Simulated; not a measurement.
One geometry of trans-MnBr2(acac)2 (C₁₀H₁₄Br₂MnO₄), several levels of theory.

```yaml
crystal:
  periodic: [false, false, false]
  atoms:
    - {symbol: Mn, position_ang: [-0.000428, 0.001317, -0.002869]}
    - {symbol: Br, position_ang: [0.003665, 0.000466, 2.404942]}
    - {symbol: Br, position_ang: [-0.003876, 0.005443, -2.413881]}
    - {symbol: O, position_ang: [1.910117, -0.064661, -0.003704]}
    - {symbol: C, position_ang: [2.730803, 0.921346, -0.001450]}
    - {symbol: C, position_ang: [4.183246, 0.523213, -0.003101]}
    - {symbol: C, position_ang: [2.351160, 2.278582, 0.002463]}
    - {symbol: C, position_ang: [1.006777, 2.701833, 0.002796]}
    - {symbol: C, position_ang: [0.656183, 4.166435, 0.002598]}
    - {symbol: O, position_ang: [-0.005189, 1.913412, 0.001320]}
    - {symbol: H, position_ang: [4.859200, 1.396776, -0.014071]}
    - {symbol: H, position_ang: [4.391473, -0.096176, 0.893065]}
    - {symbol: H, position_ang: [4.383733, -0.114553, -0.887819]}
    - {symbol: H, position_ang: [3.139283, 3.041665, 0.005083]}
    - {symbol: H, position_ang: [1.551386, 4.813525, 0.009994]}
    - {symbol: H, position_ang: [0.027690, 4.390517, 0.888360]}
    - {symbol: H, position_ang: [0.041652, 4.391943, -0.892629]}
    - {symbol: O, position_ang: [-1.911893, 0.064091, 0.001314]}
    - {symbol: C, position_ang: [-2.732279, -0.922522, 0.002433]}
    - {symbol: C, position_ang: [-4.185112, -0.526040, 0.006648]}
    - {symbol: C, position_ang: [-2.351374, -2.279424, 0.000763]}
    - {symbol: C, position_ang: [-1.006672, -2.701041, -0.002410]}
    - {symbol: C, position_ang: [-0.653647, -4.165093, -0.005030]}
    - {symbol: O, position_ang: [0.004192, -1.910713, -0.003858]}
    - {symbol: H, position_ang: [-4.860072, -1.400410, -0.003996]}
    - {symbol: H, position_ang: [-4.390663, 0.090950, 0.905067]}
    - {symbol: H, position_ang: [-4.389594, 0.113519, -0.875877]}
    - {symbol: H, position_ang: [-3.138714, -3.043340, 0.001907]}
    - {symbol: H, position_ang: [-1.547734, -4.813758, -0.000487]}
    - {symbol: H, position_ang: [-0.026578, -4.389423, 0.881730]}
    - {symbol: H, position_ang: [-0.036745, -4.387899, -0.899301]}
basis:
  gaussian: {orbitals: def2-SVP, initial_orbitals: start.molden}
magnetization: {spin_polarized: true, initial_magnetization: 3}
hamiltonian: {xc: pbe}
correlation: {method: rpa}
scf: {omitted_lower_state_checks: [starts]}
```

The file start.molden holds the orbitals of an earlier run on this structure, at another level or in another basis.

```sh
$ dft run in.yaml --threads 2 --pin off --events-out ev --progress --plain --max-ram 32768MiB --backend cuda --devices 0, --max-vram 18GiB
```

Output, abridged:

```
Functional definition: PBE
3669 factors; integrals over basis functions are off by at most 1.4e-3 eV
mean field evaluation 1: about -190119.8890 eV, gradient 1.4e1 eV
mean field evaluation 2: about -190120.9660 eV, gradient 1.7e0 eV
mean field evaluation 4: about -190120.9904 eV, gradient 1.5e-1 eV
mean field evaluation 8: about -190120.9907 eV, gradient 3.2e-6 eV
mean field -190120.99068649 eV, -6986.8175390926 hartree, gradient 3.2e-6 eV, S^2 3.812578; 0 other end points of the search recorded, 0 dependent functions left out
37 core orbitals not correlated: weight in the atoms' cores, before any rotation towards them, 1.000 or more for the frozen orbitals, at most 0.000 for the correlated occupied ones
reference -189918.35486482 eV, -6979.3708099976 hartree; 65, 62 occupied and 259, 262 virtual orbitals, 3669 factors
Total energy: -190042.89525551 eV, -6983.9475849390 hartree
Checks for a lower state left out: starts
```

Hardware: 2 threads of AMD EPYC 7R13 on a shared host and a share (18 GiB) of an NVIDIA H100 80GB HBM3. Wall time 16 s, peak host memory 1.9 GiB.

As the first input, with `gaussian: {orbitals: def2-TZVP, fitting: {mean_field: def2-universal-jkfit}, initial_orbitals: start.molden}`, `hamiltonian: {xc: {name: BHLYP}, dispersion: d4}`, `output: {orbitals: {seedname: orbitals}}` and without the key `correlation` (abridged; 22 s):

```
Functional definition: BHLYP
mean field -190198.28503940 eV, -6989.6580541700 hartree, gradient 2.5e-5 eV, S^2 4.054335
Total energy: -190199.84756683 eV, -6989.7154759938 hartree
Checks for a lower state left out: starts
```

The first input with `hamiltonian: {xc: {text: "exchange = 0.85*pbe_x + 0.15*exact_x\ncorrelation = pbe_c"}}`, `output: {orbitals: {seedname: orbitals}}` and without the key `correlation` (abridged; 20 s):

```
Functional definition: unnamed
mean field -190123.89233072 eV, -6986.9241725513 hartree, gradient 8.9e-5 eV, S^2 3.865465
Total energy: -190123.89239806 eV, -6986.9241750257 hartree
Checks for a lower state left out: starts
```

As the first input, with `gaussian: {orbitals: def2-TZVP, fitting: {mean_field: def2-universal-jkfit}, initial_orbitals: start.molden}`, `hamiltonian: {xc: pbe, dispersion: d4}`, `output: {orbitals: {seedname: orbitals}}` and without the key `correlation` (abridged; 19 s):

```
Functional definition: PBE
mean field -190163.09332575 eV, -6988.3647825472 hartree, gradient 1.4e-5 eV, S^2 3.813537
Total energy: -190164.33722930 eV, -6988.4104951593 hartree
Checks for a lower state left out: starts
```

As the first input, with `hamiltonian: {xc: pbe, dispersion: d4}`, `output: {orbitals: {seedname: orbitals}}` and without the key `correlation` (abridged; 14 s):

```
Functional definition: PBE
mean field -190120.99069267 eV, -6986.8175393196 hartree, gradient 2.5e-5 eV, S^2 3.812578
Total energy: -190122.23459916 eV, -6986.8632520399 hartree
Checks for a lower state left out: starts
```

Geometry: PBE-D4/def2-SVP.

Correlated methods freeze 37 core orbitals; core or outer-core shells of Mn, Br are correlated, in sets that lack core-valence functions. Single mean-field runs in def2-TZVP are fitted with def2-universal-jkfit. At BHLYP-D4/def2-TZVP the charge 0 quartet is spin-contaminated (final ⟨S²⟩ up to 4.05, 3.75 for a pure state).
